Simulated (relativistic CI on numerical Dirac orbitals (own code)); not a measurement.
**Forbidden lines of Bh¹⁵⁺**

Computed by Dirac-Coulomb-Breit CI, KLI orbitals optimised for each configuration, a model potential for QED, unscaled Slater integrals (own radial code, finite nucleus).

CI space (outside the closed core [Xe] 4f14 5d10 6p6): 5f⁶6s², 5f⁸, 5f⁷6s, 5f⁵6s²7s, 5f⁴6s²7s², 5f⁵6s²8s, 5f⁶7s². Levels of other configurations are missing.

| λ vac (nm) | Lower | Upper | Type | A (s⁻¹) | log gf |
| --- | --- | --- | --- | --- | --- |
| 168.63 | 5f⁶6s² ⁷F2 [3] | 5f⁶6s² ⁵G2 [23] | M1 | 5.86e+02 | -5.90 |
| 182.53 | 5f⁶6s² ⁷F3 [4] | 5f⁶6s² ⁵D3 [26] | M1 | 3.04e+02 | -5.97 |
| 196.69 | 5f⁶6s² ⁵D1 [2] | 5f⁶6s² ³F2 [10] | M1 | 1.54e+03 | -5.35 |
| 202.88 | 5f⁶6s² ⁷F3 [4] | 5f⁶6s² ⁵G2 [23] | M1 | 9.31e+02 | -5.54 |
| 203.54 | 5f⁶6s² ⁷F4 [6] | 5f⁶6s² ⁵I5 [27] | M1 | 3.39e+02 | -5.64 |
| 208.98 | 5f⁶6s² ⁷F4 [6] | 5f⁶6s² ⁵D3 [26] | M1 | 1.59e+03 | -5.14 |
| 213.12 | 5f⁶6s² ⁷F5 [8] | 5f⁶6s² ⁵K6 [28] | M1 | 6.10e+02 | -5.27 |
| 233.15 | 5f⁶6s² ³H6 [5] | 5f⁶6s² ³H5 [17] | M1 | 7.74e+02 | -5.16 |
| 250.20 | 5f⁶6s² ⁷F3 [4] | 5f⁶6s² ⁵D2 [16] | M1 | 7.66e+02 | -5.44 |
| 255.75 | 5f⁶6s² ⁷F2 [3] | 5f⁶6s² ³G3 [12] | M1 | 7.68e+02 | -5.28 |
| 266.56 | 5f⁶6s² ⁷F2 [3] | 5f⁶6s² ⁷F1 [11] | M1 | 1.75e+03 | -5.25 |
| 275.43 | 5f⁶6s² ⁵D1 [2] | 5f⁶6s² ⁷F0 [7] | M1 | 3.24e+03 | -5.43 |
| 288.95 | 5f⁶6s² ⁷F3 [4] | 5f⁶6s² ⁷F4 [13] | M1 | 3.66e+02 | -5.38 |
| 289.53 | 5f⁶6s² ³H6 [5] | 5f⁶6s² ⁵L7 [15] | M1 | 6.68e+02 | -4.90 |
| 343.76 | 5f⁶6s² ⁷F3 [4] | 5f⁶6s² ³G3 [12] | M1 | 3.61e+02 | -5.35 |
| 361.35 | 5f⁶6s² ⁷F4 [6] | 5f⁶6s² ⁷F4 [13] | M1 | 4.65e+02 | -5.09 |
| 389.88 | 5f⁶6s² ⁷F5 [8] | 5f⁶6s² ⁷F5 [14] | M1 | 5.98e+02 | -4.82 |
| 400.25 | 5f⁶6s² ⁵D0 [1] | 5f⁶6s² ⁵D1 [2] | M1 | 7.35e+02 | -5.28 |
| 409.61 | 5f⁶6s² ⁷F6 [9] | 5f⁶6s² ⁵L6 [22] | M1 | 5.83e+02 | -4.72 |
| 452.14 | 5f⁶6s² ³H6 [5] | 5f⁶6s² ⁷F6 [9] | M1 | 5.84e+02 | -4.63 |

Terms are leading LS components. Brackets give the number of a level in order of energy, since labels repeat. The list gives strong lines, with weight on those to low levels, among the lowest 200 of 2438 levels, so that lines to higher ones, which can be the strongest, are missing. Levels whose partners in the same complex of configurations lie outside the list can be far off, and so can their lines. Rates are taken at the computed energies, electric ones in the length gauge.

At this charge energies of transitions that change n are usually good to better than 1 %, and those within a shell (Δn = 0) to a few per cent. Terms inside the open d or f shell come out 10 to 20 % too wide with unscaled integrals. Levels and lines within the n = 5 or 6 shells can be off by up to 10 % or somewhat more, and those that change n by about 2 %, since core polarisation is missing.

LS names give the leading component of a level, which can be under half, so a name can repeat, a term be missing and a line seem to break the LS rules.

The run behind this took 1.7 s of wall time on one thread (processor not recorded).
